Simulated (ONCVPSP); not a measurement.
**Np, ONCV: configuration errors across variants**

- Element: neptunium
- Generator: ONCVPSP 4.0.1
- Type: optimised norm-conserving Vanderbilt (ONCV)
- Functional: PBE
- Relativity: scalar-relativistic
- Frozen core: [Xe] 4f14 5d10
- Valence charge: 15
- Reference configuration: 5f4 6s2 6p6 6d1 7s1.5 (charge +0.5)
- Partial waves: 6s+7s: rc 2.20 bohr, ncon 4, nbas 7, qcut 6.4 1/bohr, 2 projectors; 6p: rc 2.10 bohr, ncon 4, nbas 8, qcut 3.9 1/bohr, 2 projectors, debl 3.9 Ha; 6d: rc 4.00 bohr, ncon 4, nbas 9, qcut 4.5 1/bohr, 2 projectors, debl 2.1 Ha; 5f: rc 1.15 bohr, ncon 4, nbas 8, qcut 10 1/bohr, 3 projectors, debl 1.6 Ha
- Local potential: polynomial inside 0.80 bohr (lpopt 2, dvloc0 0 Ha)
- Core correction: none

All-electron excitation energies from the reference (eV): (1) 5f4 6s2 6p6 6d1 7s2 -2.765; (2) 5f4 6s2 6p6 6d1 7s1 4.052; (3) 5f4 6s2 6p6 6d1 7s0 16.306; (4) 5f4 6s2 6p6 6d1 7s0 7p2 3.991.

A true bound ghost makes a file unfit for plane-wave use even where its test errors are small: the radial tests pick states by their node count and pass the ghost by.

Errors AE − PS in meV (a dash: test not solved or not reliable):

| change | (1) | (2) | (3) | (4) | bound ghosts | GHOST(+) flags above zero |
| --- | --- | --- | --- | --- | --- | --- |
| base | +1.6 | -2.3 | -8.6 | -5.0 | s, p, f | d, f |
| p: rc 1.42 | +1.6 | -2.3 | -8.8 | -66 | s, f, p | d, f |
| p: rc 1.92 | +1.6 | -2.3 | -8.7 | -4.7 | s, p, f | d, f |
| p: rc 2.12 | +1.6 | -2.3 | -8.6 | -5.0 | s, p, f | d, f |
| p: rc 2.34 | +1.6 | -2.3 | -8.5 | -0.8 | s, p, f | d, f |
| p: rc 2.54 | +1.6 | -2.3 | -8.3 | +11 | s, p, f | d, f |
| p: rc 2.88 | +1.6 | -2.3 | -7.7 | +45 | s, p, f | d, f |
| p: rc 2.98 | +1.6 | -2.2 | -7.5 | +56 | s, p, f | d, f |

Q: Give the same row for: p: rc 1.72.

A: +1.6, -2.3, -8.7, -3.5; bound ghosts: s, p, f; GHOST(+) flags above zero: d, f.

Time and hardware: 9 timed runs behind this took 11 to 12 s of wall time each (median 11 s), on one thread (processor not recorded).
